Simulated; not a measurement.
Reactions of F$_{2}$H$_{5}$NO$_{2}$Si$_{2}$, SMILES `O[SiH](O)N[SiH](F)F`.

Program: an electronic-structure code. Geometries: PBE0-D4/def2-TZVP. ΔE: electronic, gas phase. CCSD(T)/CBS adds triple-zeta CCSD(T) − MP2 to the extrapolated MP2 energy (def2 sets, frozen cores). This one scheme is used for every species. Functionals use def2-TZVPP. For Ge outer-core shells are correlated without core-valence functions, which leaves a few kJ/mol of doubt a bond. Scalar relativity is left out up to krypton. Each species was taken in one conformer, which may not be the lowest.

| reaction | CCSD(T)/CBS(def2) (kcal/mol) |
| --- | --- |
| `O[SiH](O)N[SiH](F)F` + `N[SiH2]F` → `F[SiH2]N[SiH](F)F` + `N[SiH](O)O` | 1.2 |
| `O[SiH](O)N[SiH](F)F` + CH₃OH → `CO[SiH](O)O` + `N[SiH](F)F` | ? |
| `O[SiH](O)N[SiH](F)F` + `F[SiH](F)[CH2][GeH3]` → `O[SiH](O)C[SiH](F)F` + `F[SiH](F)[NH][GeH3]` | 10.8 |
| `O[SiH](O)N[SiH](F)F` + `C[SiH2]S[SiH2]F` → `F[SiH2]S[SiH](F)F` + `C[SiH2]N[SiH](O)O` | ? |
| `O[SiH](O)N[SiH](F)F` + `BS` → `O[SiH](O)S` + `BN[SiH](F)F` | -4.3 |
| `O[SiH](O)N[SiH](F)F` + `BCCl` → `O[SiH](O)CCl` + `BN[SiH](F)F` | -12.5 |
| `O[SiH](O)N[SiH](F)F` + `O[SiH2]O` → `O[SiH2]O[SiH](O)O` + `N[SiH](F)F` | -14.2 |
| `O[SiH](O)N[SiH](F)F` + `O[SiH](S)Cl` → `F[SiH](F)S` + `O[SiH](O)N[SiH](O)Cl` | 0.4 |
| `O[SiH](O)N[SiH](F)F` + `O[SiH](Cl)Cl` → `F[SiH](F)Cl` + `O[SiH](O)N[SiH](O)Cl` | ? |
| `O[SiH](O)N[SiH](F)F` + `O[SiH](O)O` → `O[SiH](O)O[SiH](F)F` + `N[SiH](O)O` | -13.2 |

Problem. Fill in the missing values. (Best estimate.)

Solution. The calculation gave: `O[SiH](O)N[SiH](F)F` + CH₃OH → `CO[SiH](O)O` + `N[SiH](F)F`: -9.5 kcal/mol; `O[SiH](O)N[SiH](F)F` + `C[SiH2]S[SiH2]F` → `F[SiH2]S[SiH](F)F` + `C[SiH2]N[SiH](O)O`: +7.5 kcal/mol; `O[SiH](O)N[SiH](F)F` + `O[SiH](Cl)Cl` → `F[SiH](F)Cl` + `O[SiH](O)N[SiH](O)Cl`: -0.1 kcal/mol.

Largest T1 diagnostic: 0.015, for `BS`.

Wall-clock times of runs on species here (5 to 15 atoms): PBE0-D4/def2-TZVPP single point (27 runs), 0.55 to 16 s each on 2 to 4 threads, plus one NVIDIA H100 GPU for 6 of the runs; PBE0-D4/def2-TZVP vibrational analysis (18 runs), 8 s to 2.8 min each on 2 to 4 threads, plus one NVIDIA H100 GPU for one of the runs. They ran on various AMD EPYC, Arm Neoverse and Intel Xeon processors (where recorded). Some hosts and some GPUs were shared with other jobs. The program was a development build.
